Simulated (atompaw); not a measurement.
# Pseudopotential generation for antimony: PAW (atompaw), PBE, non-relativistic.

* Element: antimony (Sb)
* Generator: atompaw 4.2.0.5
* Type: PAW
* Functional: PBE
* Relativity: non-relativistic
* Frozen core: [Kr] 4d10
* Valence charge: 5
* Reference configuration: 5s1.75 5p3.25
* Partial waves: 5s (bound); 5s channel at -0.35 Ry; 5p (bound); 5p channel at 0.4 Ry; 5d channel at 0.05 Ry; 5d channel at 0.8 Ry
* Local potential: troulliermartins scheme with l = 3 at -0.5 Ry, radius 1.70 bohr
* Core correction: smooth core density matched at 1.90 bohr
* Augmentation charge: gaussian compensation charge, radius 1.60 bohr; PAW radius 2.10 bohr; waves and projectors: bloechl

Question: Does this generation succeed?

Answer: No. atompaw 4.2.0.5 stopped with "atompaw: The overlap operator has at least one negative eigenvalue!": the overlap operator built from these waves and projectors is not positive definite.

The atompaw run behind this lasted 0.5 s of wall time on one thread (processor not recorded).
